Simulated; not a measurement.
Program: an electronic-structure code.

Input file:

```yaml
crystal:
  periodic: [false, false, false]
  atoms:
    - { symbol: O, position_ang: [1.285303, -0.183768, -1.273833] }
    - { symbol: C, position_ang: [0.592088, 0.08544, -0.119519] }
    - { symbol: Cl, position_ang: [1.203421, -0.98247, 1.360446] }
    - { symbol: B, position_ang: [-0.87921, -0.491649, -0.132392] }
    - { symbol: S, position_ang: [-2.279351, 0.30343, 0.649925] }
    - { symbol: H, position_ang: [2.175108, 0.225725, -1.212422] }
    - { symbol: H, position_ang: [0.751361, 1.106817, 0.268657] }
    - { symbol: H, position_ang: [-1.102633, -1.5222, -0.701824] }
    - { symbol: H, position_ang: [-1.657487, 1.412275, 1.143762] }
basis:
  gaussian: { orbitals: "6-31G*" }
hamiltonian:
  xc: pbe
neb:
  order_check: false
  images: 0
  f_tol: 0.05
  max_iterations: 8
  initial_path: idpp
  max_displacement: 0.02
  optimiser: lbfgs
  final_atoms:
    - { symbol: O, position_ang: [1.29626625, -0.25043227, -1.3388517] }
    - { symbol: C, position_ang: [0.78394161, 0.13486236, -0.1245693] }
    - { symbol: Cl, position_ang: [1.31581947, -1.05013937, 1.29771896] }
    - { symbol: B, position_ang: [-0.76141581, -0.16434746, 0.02056563] }
    - { symbol: S, position_ang: [-1.78875925, 1.0197282, 0.8947264] }
    - { symbol: H, position_ang: [2.24732744, -0.01132603, -1.37135783] }
    - { symbol: H, position_ang: [1.17196917, 1.10177785, 0.23936428] }
    - { symbol: H, position_ang: [-1.2167676, -1.15951819, -0.46691933] }
    - { symbol: H, position_ang: [-2.95978129, 0.3329949, 0.83212289] }
```

Run as:

```bash
$ dft run input.yaml --threads 1 --pin off --max-ram 2048MiB --backend cpu --events-out ev --progress --plain --runs-dir out
```

What does the program answer?

The program refused the input.

```
Error: invalid value for `neb.images`: must be ≥ 1; got 0
```

Run time: the PBE/6-31G* path search behind this (9 atoms in its input) lasted 0.04 s of wall time on one thread of Intel Xeon at 2.5 GHz (Skylake/Cascade Lake). The host was shared, so the time is rough. The program was a development build.
